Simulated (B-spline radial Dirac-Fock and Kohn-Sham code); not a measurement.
# Cm⁶³⁺: scattering cross sections and density moments

System: Cm⁶³⁺ in the configuration [Ar] 3d10 4s2 4p3.

Level of theory: configuration-average Dirac-Fock orbitals; a radial B-spline solver.

| Quantity | Value |
| --- | --- |
| Sum of ⟨r⟩ | 4.194 bohr |
| Sum of ⟨r²⟩ | 0.8276 bohr² |
| Sum of ⟨1/r⟩ | 706.32 per bohr |
| Langevin diamagnetic susceptibility | -0.655 × 10⁻⁶ cm³/mol |
| Lamb shielding (α²/3)Σ⟨1/r⟩ | 12540 ppm |

Coherent scattering is the Thomson cross section weighted by f₀², without anomalous dispersion; incoherent scattering is Klein-Nishina weighted by S. The Lamb formula is the non-relativistic shielding expression. Electron correlation is left out. A dash stands where the photon energy is too low for the impulse approximation behind that column.

```
hν (keV)  coherent (b)  incoherent (b)  incoherent per electron (b)
       1         723.6               –                            –
       5         703.3               –                            –
  8.0478         672.2               –                            –
      20         492.9           3.206                       0.0972
      30         360.1           4.982                        0.151
     100         76.00           10.11                        0.306
     200         24.58           10.70                        0.324
     500         4.838           8.822                        0.267
```

Incoherent scattering overtakes coherent scattering between 200 and 500 keV.

Values without a named source are computed, but for edge energies of neutral atoms, which are taken from tables.
